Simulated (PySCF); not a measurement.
Structure with atom numbers: `[CH:1]#[C:2]/[C:3](=[CH:4]/[F:5])[CH2:6][F:7]`. Hydrogens are named by the atom that carries them.

Geometry: PBE0-D3(BJ)/def2-SVP; GIAO absolute shieldings from PySCF, gas phase, non-relativistic, averaged over equivalent atoms.

At PBE0/6-31G (71 basis functions, 5.6 s wall time on 1 thread of an Arm Neoverse V1, shared host):
```tsv
atoms	σ (ppm)
C4	42.9
C3	91.0
C1	115.4
C2	125.6
C6	126.8
F5	283.7
F7	422.1
H(C4)	25.32
H(C6)	27.64
H(C1)	29.42
```

Problem. What do these become at LDA/pcSseg-1?

Solution. 
| atoms | σ at LDA/pcSseg-1 | change |
| --- | --- | --- |
| C4 | 8.4 | -34.5 |
| C3 | 64.4 | -26.6 |
| C1 | 85.3 | -30.1 |
| C2 | 93.1 | -32.5 |
| C6 | 99.2 | -27.6 |
| F5 | 248.9 | -34.8 |
| F7 | 410.4 | -11.7 |
| H(C4) | 23.56 | -1.76 |
| H(C6) | 25.60 | -2.04 |
| H(C1) | 27.83 | -1.59 |

The largest change is at F5 (vinylic fluorine). Cost: 139 basis functions, 13 s wall time on 1 thread of an Arm Neoverse V1, shared host. The order of the carbon signals is the same at both levels.
